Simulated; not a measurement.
`FCO[SiH2]F` + H₂ → `FCO[SiH3]` + H–F at 700 K and 1 bar (hydrogenolysis of the Si–F bond).

Computed with an electronic-structure code on PBE0-D4/def2-TZVP structures; ΔE is electronic, products minus reactants. CCSD(T)/CBS is the MP2 limit (def2-TZVPP, def2-QZVPP) plus CCSD(T) − MP2 in def2-TZVPP, frozen cores. This one scheme is used for every species. Each species was taken in one conformer, which may not be the lowest.

| species | CCSD(T)/CBS energy (Eh) | H − E (kJ/mol) | S (J/(mol·K)) |
| --- | --- | --- | --- |
| `FCO[SiH2]F` | -604.39331 | 214.9 | 438.4 |
| H₂ | -1.17544 | 46.8 | 155.3 |
| `FCO[SiH3]` | -505.12324 | 222.0 | 409.6 |
| H–F | -100.39570 | 45.2 | 198.5 |

H − E and S are ideal-gas, rigid-rotor, harmonic terms from PBE0-D4/def2-TZVP, for one conformer and one mirror image of each species. For small species the MP2-based limit differs from directly extrapolated CCSD(T) by up to some mEh (0.8 for H₂); such offsets cancel only in part. 1 Eh = 2625.50 kJ/mol, R = 8.31446 J/(mol·K).

Problem. By hand: ΔE, ΔH, ΔS and ΔG.

Solution. ΔE = (-505.12324) + (-100.39570) − (-604.39331) − (-1.17544) = 0.04981 Eh = 130.8 kJ/mol. Δ(H − E) = 222.0 + 45.2 − 214.9 − 46.8 = 5.5, so ΔH = 136.3 kJ/mol. ΔS = 409.6 + 198.5 − 438.4 − 155.3 = 14.4 J/(mol·K). ΔG = 136.3 − 700 × (14.4)/1000 = 126.2 kJ/mol.

Problem. By hand: the equilibrium constant, and the temperature at which ΔG would vanish if ΔH and ΔS stayed fixed.

Solution. log₁₀ K = −ΔG/(RT ln 10) = -9.4. ΔG = 0 at ΔH/ΔS = 9465 K, far beyond where these terms or the molecules hold.

The number of gas molecules stays the same, so ΔS is small and ΔH decides. A doubt of 5 kJ/mol in ΔE shifts log₁₀ K by 0.4 here. Other conformers and mirror images would add mixing entropy, several J/(mol·K) or more a flexible species. Modes under 60 cm⁻¹, often nearly free rotors, make the harmonic entropy too high. These are equilibria of isolated gas molecules and say nothing of rates. Largest T1 diagnostic: 0.012 (customary marks: 0.02 for closed shells, 0.045 for open ones).

Wall-clock times of runs on species here (2 to 9 atoms): CCSD(T)/def2-QZVPP single point (2 runs), 0.15 to 0.75 s each on 2 threads; PBE0-D4/def2-TZVPP single point (4 runs), 0.05 to 3.3 s each on 2 to 4 threads; MP2/def2-QZVPP single point (2 runs), 14 to 22 s each on 2 to 4 threads; PBE0-D4/def2-TZVP relaxation (4 runs), 0.15 to 45 s each on 2 to 4 threads; PBE0-D4/def2-TZVP vibrational analysis (4 runs), 0.15 s to 2 min each on 2 to 4 threads; CCSD(T)/def2-TZVPP single point (4 runs), 0.1 s to 1.7 min each on 2 to 4 threads. The processor was Arm Neoverse V1 (where recorded). Some hosts were shared, so the times are rough. The program was a development build.
